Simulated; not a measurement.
Reactions of C₂H₈BNSi, SMILES `B[SiH](C)N=C`.

Calculated with an electronic-structure code (gas phase, PBE0-D4/def2-TZVP geometries, no zero-point term in ΔE). CCSD(T)/CBS adds triple-zeta CCSD(T) − MP2 to the extrapolated MP2 energy (def2 sets, frozen cores). This one scheme is used for every species. def2 core potentials past Kr. For As, Te outer-core shells are correlated without core-valence functions, which leaves a few kJ/mol of doubt a bond. Scalar relativity is left out up to krypton. One conformer a species, not always the lowest.

(1) Order these by ΔE at CCSD(T)/CBS, lowest first. (Estimate.)
A. `B[SiH](C)N=C` + `CC(N)F` → `BNC(C)F` + `C=N[SiH2]C`
B. `B[SiH](C)N=C` + `CB(O)F` → `B[SiH](C)C` + `C=NB(O)F`
C. `B[SiH](C)N=C` + `C[SiH](S)Cl` → `BS[SiH](C)Cl` + `C=N[SiH2]C`
D. `B[SiH](C)N=C` + `CF` → `B[SiH](C)CF` + `C=N`
E. `B[SiH](C)N=C` + `N[SiH3]` → `CN[SiH3]` + `B[SiH2]N=C`
F. `B[SiH](C)N=C` + `C=N` → `BN=C` + `C=N[SiH2]C`
G. `B[SiH](C)N=C` + `C1O[AsH][SiH2]1` → `BC1O[AsH][SiH2]1` + `C=N[SiH2]C`
H. `B[SiH](C)N=C` + H₂Te → `B[TeH]` + `C=N[SiH2]C`

Largest T1 diagnostic: 0.016, for `BN=C`.

Answers

(1) A (-39.8 kcal/mol), F (-34.4 kcal/mol), C (-28.7 kcal/mol), H (-26.0 kcal/mol), G (-12.1 kcal/mol), B (-0.4 kcal/mol), D (+13.6 kcal/mol), E (+20.4 kcal/mol).

Wall-clock times of runs on species here (3 to 13 atoms): PBE0-D4/def2-TZVP relaxation (20 runs), 1.4 to 77 s each; PBE0-D4/def2-TZVP vibrational analysis (16 runs), 1.5 s to 3.7 min each. They ran on 2 to 4 threads of various AMD EPYC, Arm Neoverse and Intel Xeon processors (where recorded). Some hosts were shared with other jobs. The program was a development build.
